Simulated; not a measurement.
Geometry optimisation, DFT PBEsol, scalar-relativistic, plane waves, PAW.

Input:

```yaml
crystal:
  lattice:
    - [7.36, 0.0, 0.0]
    - [-3.68, 6.373947, 0.0]
    - [0.0, 0.0, 13.9]
  atoms:
    - { symbol: Zr, position: [0.0, 0.0, 0.176259] }
    - { symbol: S, position: [0.3333333, 0.1666667, 0.2805755] }
    - { symbol: S, position: [0.1666667, 0.3333333, 0.0719424] }
    - { symbol: Zr, position: [0.0, 0.5, 0.176259] }
    - { symbol: S, position: [0.3333333, 0.6666667, 0.2805755] }
    - { symbol: S, position: [0.1666667, 0.8333333, 0.0719424] }
    - { symbol: Zr, position: [0.5, 0.0, 0.176259] }
    - { symbol: S, position: [0.8333333, 0.1666667, 0.2805755] }
    - { symbol: S, position: [0.6666667, 0.3333333, 0.0719424] }
    - { symbol: Zr, position: [0.5, 0.5, 0.176259] }
    - { symbol: S, position: [0.8333333, 0.6666667, 0.2805755] }
    - { symbol: S, position: [0.6666667, 0.8333333, 0.0719424] }
    - { symbol: K, position: [0.0631609, 0.9144775, 0.4697842], spin: 1.0 }
magnetization:
  spin_polarized: true
basis:
  ecutwfc: 420.0
kpoints:
  mp_grid: { grid: [2, 2, 1] }
hamiltonian:
  xc: pbesol
scf:
  occupations: { method: fermi_dirac, width: 0.05 }
  lower_state_search: "off"
relax:
  f_tol: 0.03
  max_steps: 60
  adjacent_minimum: "off"
output:
  write_density: true
  write_potential: true
  elf: true
  volumetric_format: npy
```

Run as:

```bash
$ dft run input.yaml --threads 2 --pin off --max-ram 5120MiB --backend cpu --events-out ev --progress --plain --runs-dir out
```

Q: Where does it end, and by what steps?

A: The forces met the threshold. Limits of this set-up: slab without dipole correction. After 4 steps the energy has fallen by 0.185 eV; K13 moved furthest, 0.35 Å.

| step | energy less start (eV) | largest force component (eV/Å) | accepted |
| --- | --- | --- | --- |
| 0 | 0.0000 | 0.679 | yes |
| 1 | -0.0525 | 0.529 | yes |
| 2 | -0.1785 | 0.103 | yes |
| 3 | -0.1828 | 0.088 | yes |
| 4 | -0.1848 | 0.011 | yes |

```xyz
13
Lattice="7.3600 0.0000 0.0000 -3.6800 6.3739 0.0000 0.0000 0.0000 13.9000" Properties=species:S:1:pos:R:3
Zr -0.011 -0.001 2.409
S 1.834 1.076 3.928
S -0.010 2.131 1.016
Zr -1.832 3.173 2.486
S -0.007 4.246 3.962
S -1.827 5.297 1.047
Zr 3.690 -0.011 2.486
S 5.551 1.037 3.951
S 3.680 2.117 1.059
Zr 1.824 3.189 2.451
S 3.658 4.237 3.927
S 1.823 5.307 1.017
K -2.873 5.899 6.191
```

The run took 67 s on 2 threads of Arm Neoverse V2, with other jobs on the host, peak memory 1.2 GiB.
